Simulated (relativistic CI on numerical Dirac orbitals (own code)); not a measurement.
## Crystal-field levels of Md⁴⁺, 5f11

Calculated by Dirac-Coulomb-Breit CI, KLI orbitals optimised for each configuration, model QED, one configuration in a parametric crystal field, unscaled Slater integrals (own radial code). With so little scaling, terms lie 10 to 35 % too far apart, which can change the order of excited levels.

Field parameters in Wybourne normalisation; cubic f-shell fields have B⁴₄ = √(5/14) B⁴₀ and B⁶₄ = −√(7/2) B⁶₀. The field is a parameter set, without covalency.

S and J are read from ⟨S²⟩ = S(S + 1) and ⟨J²⟩ = J(J + 1) of each level; they are not fictitious spins.

D3d, B20 = 1140, B40 = -1150, B43 = 480, B60 = 1990, B63 = 2540, B66 = -90 cm⁻¹, the lowest 10 levels:

```
E (cm⁻¹)  Degeneracy  Irrep     S     J
     0.0           2     Γ4  1.43  7.50
     235           2  Γ5+Γ6  1.43  7.50
     317           2     Γ4  1.43  7.50
     574           2  Γ5+Γ6  1.43  7.50
     673           2     Γ4  1.43  7.50
     792           2     Γ4  1.43  7.50
    1236           2     Γ4  1.43  7.50
    1492           2  Γ5+Γ6  1.43  7.50
   12301           2  Γ5+Γ6  1.02  4.58
   12386           2     Γ4  1.01  4.55
```

Principal g values of the ground doublet: 3.52, 8.13, 8.13.

D3h, B20 = 3720, B40 = -2070, B60 = -160, B66 = 2340 cm⁻¹, the lowest 16 levels:

| E (cm⁻¹) | Degeneracy | S | J |
| --- | --- | --- | --- |
| 0.0 | 2 | 1.43 | 7.50 |
| 5.5 | 2 | 1.43 | 7.49 |
| 10.6 | 2 | 1.43 | 7.49 |
| 910 | 2 | 1.43 | 7.49 |
| 956 | 2 | 1.43 | 7.50 |
| 1047 | 2 | 1.43 | 7.50 |
| 1076 | 2 | 1.43 | 7.50 |
| 1201 | 2 | 1.43 | 7.50 |
| 11957 | 2 | 1.02 | 4.56 |
| 12197 | 2 | 1.01 | 4.60 |
| 12791 | 2 | 1.04 | 4.62 |
| 12804 | 2 | 1.02 | 4.57 |
| 12862 | 2 | 1.01 | 4.56 |
| 14455 | 2 | 1.14 | 5.66 |
| 14512 | 2 | 1.15 | 5.72 |
| 14612 | 2 | 1.11 | 5.64 |

Principal g values of the ground doublet: 0.31, 8.61, 8.61.

C2v, B20 = 1280, B22 = -150, B40 = -2490, B42 = 1220, B44 = 510, B60 = -1410, B62 = 150, B64 = 240, B66 = -1760 cm⁻¹, the lowest 16 levels:

| E (cm⁻¹) | Degeneracy | S | J |
| --- | --- | --- | --- |
| 0.0 | 2 | 1.43 | 7.50 |
| 114 | 2 | 1.43 | 7.50 |
| 246 | 2 | 1.43 | 7.50 |
| 355 | 2 | 1.43 | 7.50 |
| 660 | 2 | 1.43 | 7.50 |
| 805 | 2 | 1.43 | 7.50 |
| 984 | 2 | 1.43 | 7.50 |
| 1091 | 2 | 1.43 | 7.50 |
| 12205 | 2 | 1.01 | 4.52 |
| 12349 | 2 | 1.00 | 4.54 |
| 12553 | 2 | 1.01 | 4.52 |
| 12613 | 2 | 1.02 | 4.55 |
| 12727 | 2 | 1.03 | 4.57 |
| 14248 | 2 | 1.12 | 5.66 |
| 14399 | 2 | 1.08 | 5.57 |
| 14438 | 2 | 1.11 | 5.64 |

Principal g values of the ground doublet: 0.70, 6.65, 10.79.

Oh, B40 = 4220, B60 = 1620 cm⁻¹, the lowest 16 levels:

```csv
E (cm⁻¹),Degeneracy,Irrep,S,J
0.0,2,Γ7,1.43,7.50
341,4,Γ8,1.43,7.50
668,4,Γ8,1.43,7.49
1159,2,Γ6,1.43,7.49
1665,4,Γ8,1.43,7.48
12507,4,Γ8,1.02,4.59
12607,2,Γ6,0.99,4.52
13007,4,Γ8,1.03,4.59
14192,4,Γ8,1.19,5.76
14404,2,Γ7,1.17,5.79
14971,4,Γ8,1.08,5.59
15065,2,Γ6,1.22,5.91
15238,2,Γ6,1.31,6.11
15281,2,Γ7,1.39,6.31
15567,4,Γ8,1.35,6.21
15930,4,Γ8,1.40,6.31
```

Principal g values of the ground doublet: 6.78, 6.78, 6.78.

D4h, B20 = 900, B40 = -3870, B44 = 2100, B60 = -60, B64 = 3200 cm⁻¹, the lowest 16 levels:

| E (cm⁻¹) | Degeneracy | Irrep | S | J |
| --- | --- | --- | --- | --- |
| 0.0 | 2 | Γ7 | 1.43 | 7.50 |
| 108 | 2 | Γ6 | 1.43 | 7.49 |
| 337 | 2 | Γ7 | 1.43 | 7.50 |
| 349 | 2 | Γ6 | 1.43 | 7.50 |
| 1112 | 2 | Γ6 | 1.43 | 7.49 |
| 1282 | 2 | Γ6 | 1.43 | 7.49 |
| 1366 | 2 | Γ7 | 1.43 | 7.49 |
| 1564 | 2 | Γ7 | 1.43 | 7.49 |
| 12139 | 2 | Γ6 | 1.01 | 4.58 |
| 12587 | 2 | Γ7 | 1.00 | 4.54 |
| 12683 | 2 | Γ6 | 1.02 | 4.56 |
| 12972 | 2 | Γ7 | 1.03 | 4.59 |
| 13019 | 2 | Γ6 | 1.04 | 4.62 |
| 14258 | 2 | Γ7 | 1.21 | 5.84 |
| 14357 | 2 | Γ6 | 1.16 | 5.71 |
| 14373 | 2 | Γ7 | 1.26 | 5.96 |

Principal g values of the ground doublet: 3.15, 8.31, 8.31.

The next free-ion level lies 12010 cm⁻¹ above the lowest; the field splits the ground level into components whose J stays near 15/2 as long as their spread is small against that gap.

Levels of this model without a field, named by their leading LS term: 4I°_15/2 0, 2G°_9/2 12010, 2H°_11/2 14039, 4I°_13/2 14560, 2P°_3/2 18712, 4I°_9/2 24155, 4I°_11/2 27115, 4F°_5/2 27558 cm⁻¹.
